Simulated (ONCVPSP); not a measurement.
## LDA (Perdew-Wang 92) ONCV dataset for bismuth (Bi), fully relativistic all-electron reference.

The input file (ONCVPSP 4.0.1):

```
# ATOM AND REFERENCE CONFIGURATION
# atsym  z   nc   nv     iexc    psfile
  Bi 83.00   12    3  -001012      upf
#
#   n    l    f
    1    0    2.00
    2    0    2.00
    2    1    6.00
    3    0    2.00
    3    1    6.00
    3    2   10.00
    4    0    2.00
    4    1    6.00
    4    2   10.00
    4    3   14.00
    5    0    2.00
    5    1    6.00
    5    2   10.00
    6    0    2.00
    6    1    3.00
#
# PSEUDOPOTENTIAL AND OPTIMIZATION
# lmax
    2
#
#   l,   rc,      ep,       ncon, nbas, qcut
    0    1.60    0.00    3    6    4.00
    1    2.20    0.00    4    7    3.20
    2    1.65    0.00    4    8   11.00
#
# LOCAL POTENTIAL
# lloc, lpopt,  rc(5),   dvloc0
    4    5    1.05   -1.00
#
# VANDERBILT-KLEINMAN-BYLANDER PROJECTORs
# l, nproj, debl
    0    2    3.30
    1    3    1.40
    2    3    3.00
#
# MODEL CORE CHARGE
# icmod, fcfact, rcfact
    3    3.75    1.45
#
# LOG DERIVATIVE ANALYSIS
# epsh1, epsh2, depsh
   -2.00    5.00    0.02
#
# OUTPUT GRID
# rlmax, drl
    6.00    0.01
#
# TEST CONFIGURATIONS
# ncnf
    4
# nvcnf
#   n    l    f
    3
    5    2   10.00
    6    0    2.00
    6    1    2.00
#
    3
    5    2   10.00
    6    0    2.00
    6    1    1.00
#
    3
    5    2   10.00
    6    0    2.00
    6    1    0.00
#
    3
    5    2   10.00
    6    0    0.00
    6    1    5.00
#
```

Command:

```bash
oncvpspr.x < Bi.dat > Bi.out
```

Resulting log (shortened: citation, most of the input echo, consistency checks and plot data are left out):

```
ONCVPSP  (Optimized Norm-Conservinng Vanderbilt PSeudopotential)
relativistic version 4.0.1

#   n    l    f        energy (Ha)
    1    0    2.00    -3.3240480D+03
    2    0    2.00    -5.9674693D+02
    2    1    6.00    -4.8826563D+02    -5.7344152D+02
    3    0    2.00    -1.4400986D+02
    3    1    6.00    -1.1440252D+02    -1.3347016D+02
    3    2   10.00    -9.3055127D+01    -9.7099727D+01
    4    0    2.00    -3.3019289D+01
    4    1    6.00    -2.3731366D+01    -2.8439936D+01
    4    2   10.00    -1.5397192D+01    -1.6275889D+01
    4    3   14.00    -5.5083951D+00    -5.7103159D+00
    5    0    2.00    -5.7859522D+00
    5    1    6.00    -3.2776133D+00    -4.1927639D+00
    5    2   10.00    -9.4977834D-01    -1.0606609D+00
    6    0    2.00    -5.3925455D-01
    6    1    3.00    -1.5636214D-01    -2.2870422D-01

Reference configufation results
  iterations    22
  all-electron total energy (Ha)   -2.15699283D+04

Begin loop to  construct optimized pseudo wave functions
and semi-local pseudopoentials for all angular momenta

   Wellstate for l =  0  n =  8 kap= -1
     eigenvalue =   2.7607
     asymptotic potential =   3.2607
     half-point radius =  3.4038

Calculating optimized projector #   1

 for l=   0

    Fraction of norm inside rc  0.208345
    Optimizing pswf for qcut=   4.00 a_B^-1,  ecut=   8.01 Ha
    Residual kinetic energy error=  1.18D-03 Ha
 ERROR pspot:  first pseudo wave function has node,          program will stop
 ERROR pspot: try changing psp parameters for this l
```

The run stopped because the optimised pseudo-wave of the first projector has a node, so the radial equation cannot be inverted for a potential.

The run took about 0.23 s on one core of a shared server CPU.
